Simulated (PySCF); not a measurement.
The PySCF input:
```python
from pyscf import gto, scf, dft, solvent

mol = gto.M(
    atom='''
F     0.868964   -0.483057    1.598433
Si    0.470421    0.091522    0.152323
Cl    1.468812   -0.966600   -1.197314
Cl    0.852872    2.036198    0.143177
O    -1.097868   -0.130112   -0.006412
Si   -2.591504   -0.801983    0.083045
H    -2.490564   -2.106673   -0.564509
H    -3.412158    0.156141   -0.648618
H    -2.908476   -0.897763    1.503707
''',
    basis='6-31g',
    charge=0,
    spin=0,
    verbose=4,
)

mf = dft.RKS(mol)
mf.xc = 'b3lyp'
mf = mf.PCM()
mf.with_solvent.method = 'SS(V)PE'
mf.with_solvent.eps = 35.688
mf.kernel()
```

Question: Give the nuclear repulsion energy at the level PySCF with B3LYP/6-31G, SS(V)PE(acetonitrile).

Answer: 556.4023 Eh

Question: Give the dipole moment at the level B3LYP/6-31G, SS(V)PE(acetonitrile).

Answer: 3.18 D

Question: What is the computed HOMO-LUMO gap (B3LYP/6-31G, SS(V)PE(acetonitrile))?

Answer: 8.28 eV
